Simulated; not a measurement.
Input (wB97X-V/def2-TZVP):

Input:
```yaml
crystal:
  periodic: [false, false, false]
  atoms:
    - {symbol: Ca, position_ang: [0.00000000, 0.00000000, 0.00000000]}
    - {symbol: Cl, position_ang: [0.00000000, 0.00000000, 2.46962058]}
    - {symbol: Cl, position_ang: [-0.00000000, -0.00000000, -2.46962058]}
basis:
  gaussian:
    orbitals: def2-TZVP
hamiltonian:
  xc: {name: wB97X-V}
relax: {f_tol: 0.003, max_steps: 100}
```

Output:

```
Functional definition: wB97X-V
integrals: 0.07 GiB planned
900 factors; their error is unknown
integrals: 0.10 GiB planned
222 factors; integrals over basis functions are off by at most 7.9e-6 eV
mean field: 0.53 GiB planned
mean field evaluation 1: about -43480.8334 eV, gradient 2.4e1 eV
mean field evaluation 2: about -43482.1165 eV, gradient 2.0e1 eV
mean field evaluation 4: about -43482.7829 eV, gradient 4.9e-1 eV
mean field evaluation 8: about -43482.8539 eV, gradient 1.2e-1 eV
mean field evaluation 16: about -43482.8540 eV, gradient 1.6e-5 eV
mean field -43482.85397970 eV, -1597.9654100170 hartree, gradient 1.6e-5 eV, S^2 0.000000; 0 other end points of the search recorded, 0 dependent functions left out
the calculation of the forces begins
reference -43482.85397703 eV, -1597.9654099189 hartree; 27, 27 occupied and 83, 83 virtual orbitals, 900 factors
relax step   1: F+E_penalty+E_count = -43482.85397970 eV  Δ(F+E_penalty+E_count) = +0.000e0 eV  max|allowed force component| = 5.493e-2 eV/Å  Δτ_max = 0.0000 Å  (27 SCF iters, accepted)
these checks for a lower state are left out or cut short: starts, cluster_reference, orbital_swaps, neighbouring_geometries, increment
integrals: 0.07 GiB planned
900 factors; their error is unknown
integrals: 0.10 GiB planned
222 factors; integrals over basis functions are off by at most 7.8e-6 eV
mean field: 0.53 GiB planned
mean field -43482.85419976 eV, -1597.9654181040 hartree, gradient 5.7e-5 eV, S^2 0.000000; 0 other end points of the search recorded, 0 dependent functions left out
the calculation of the forces begins
reference -43482.85419709 eV, -1597.9654180060 hartree; 27, 27 occupied and 83, 83 virtual orbitals, 900 factors
relax step   2: F+E_penalty+E_count = -43482.85419976 eV  Δ(F+E_penalty+E_count) = -2.201e-4 eV  max|allowed force component| = 2.776e-2 eV/Å  Δτ_max = 0.0080 Å  (29 SCF iters, accepted)
these checks for a lower state are left out or cut short: starts, cluster_reference, orbital_swaps, neighbouring_geometries, increment
integrals: 0.07 GiB planned
900 factors; their error is unknown
integrals: 0.10 GiB planned
222 factors; integrals over basis functions are off by at most 7.8e-6 eV
mean field: 0.53 GiB planned
mean field -43482.85427323 eV, -1597.9654208040 hartree, gradient 6.4e-5 eV, S^2 0.000000; 0 other end points of the search recorded, 0 dependent functions left out
the calculation of the forces begins
reference -43482.85427056 eV, -1597.9654207060 hartree; 27, 27 occupied and 83, 83 virtual orbitals, 900 factors
relax step   3: F+E_penalty+E_count = -43482.85427323 eV  Δ(F+E_penalty+E_count) = -7.347e-5 eV  max|allowed force component| = 1.592e-4 eV/Å  Δτ_max = 0.0026 Å  (22 SCF iters, accepted)
integrals: 0.07 GiB planned
900 factors; their error is unknown
integrals: 0.10 GiB planned
222 factors; integrals over basis functions are off by at most 7.8e-6 eV
mean field: 0.53 GiB planned
mean field evaluation 32: about -43482.7682 eV, gradient 1.6e0 eV
mean field -43482.85427323 eV, -1597.9654208040 hartree, gradient 6.4e-5 eV, S^2 0.000000; 1 other end points of the search recorded, 0 dependent functions left out
the calculation of the forces begins
reference -43482.85427056 eV, -1597.9654207060 hartree; 27, 27 occupied and 83, 83 virtual orbitals, 900 factors
Total energy: -43482.85427056 eV, -1597.9654207060 hartree
Atom 0 at     0.000000     0.000000     0.000000 Å, force     0.000000     0.000000     0.000000 eV/Å
Atom 1 at    -0.000000    -0.000000     2.464279 Å, force     0.000000    -0.000000     0.000159 eV/Å
Atom 2 at    -0.000000    -0.000000    -2.464279 Å, force    -0.000000    -0.000000    -0.000159 eV/Å
Dipole moment:     0.000000     0.000000     0.000000 e Å
```
